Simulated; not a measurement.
Reaction (redistribution): `C[SiH2][SiH](C)F` + `C[NH][Al]([F])[F]` → `CN[SiH](C)F` + `C[SiH2][Al]([F])[F]`

Isolated molecules relaxed with PBE0-D4/def2-TZVP; ΔE leaves out vibrations. CBS: MP2 limit from def2 TZ/QZ plus the TZ coupled-cluster correction, frozen cores. This one scheme is used for every species. Functionals use def2-TZVPP. Each species was taken in one conformer, which may not be the lowest.

| species | PBE0 energy (Eh) |
| --- | --- |
| `C[SiH2][SiH](C)F` | -760.19093 |
| `C[NH][Al]([F])[F]` | -537.28781 |
| `CN[SiH](C)F` | -524.94679 |
| `C[SiH2][Al]([F])[F]` | -772.53380 |

(1) Work out ΔE.

Largest T1 diagnostic among the species: 0.013.

Results:

(1) ΔE = (-524.94679) + (-772.53380) − (-760.19093) − (-537.28781) = -0.00185 Eh = -1.2 kcal/mol. CCSD(T)/CBS gives -0.7 kcal/mol.

Wall-clock times of runs on species here: PBE0-D4/def2-TZVP vibrational analysis (3 runs), 1.8 to 3.8 min each. They ran on 2 to 4 threads of AMD EPYC 9R45 or Arm Neoverse V1 (where recorded). Some shared hosts; development build.
